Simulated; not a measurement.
Values are calculated unless marked as measured or tabulated.
Kinetic energies: the exact non-interacting value of the Kohn-Sham orbitals and orbital-free approximations, in hartree. Species: Tc2+ [Kr] 4d5; P [Ne] 3s2 3p3; Og [Rn] 5f14 6d10 7s2 7p6; Pb3+ [Xe] 4f14 5d10 6s1; Tc [Kr] 4d5 5s2. Code: a radial shooting solver on a logarithmic mesh with Libxc functionals. Model: non-relativistic Kohn-Sham, exchange-only B88, spin-polarised, spherical densities, point nucleus. Every spin shell is full or empty, so the densities are truly spherical. Functionals are evaluated on that one density, not self-consistently.

functional         Tc2+        P       Og     Pb3+       Tc
exact           4204.09  340.711  46324.4  19522.4  4204.84
Thomas-Fermi     3971.5   315.57    44435    18629   3972.2
von Weizsacker   1837.6   210.90    14386   6854.5   1837.5
TF + vW          5809.2   526.47    58821    25484   5809.7
TF + vW/9        4175.7   339.00    46033    19391   4176.4
TF + vW/5        4339.0   357.75    47312    20000   4339.7
LC94             4207.4   341.33    46337    19527   4208.1
revAPBEK         4218.2   343.05    46393    19559   4218.9
Perdew 92        4176.1   339.05    46037    19392   4176.8
Thakkar          4182.7   340.68    45912    19370   4183.5
Pearson          4163.8   335.26    45981    19361   4164.5
LKT              5060.3   447.56    52694    22601   5060.7
PG1              4878.7   427.40    51269    21922   4878.9
DePristo-Kress   4201.5   340.93    46225    19484   4202.2
Ernzerhof        4188.6   341.21    46112    19431   4189.2

Time and hardware: 5 timed runs behind this needed 0.19 to 0.52 s of wall time each (median 0.32 s), on one thread (processor not recorded).
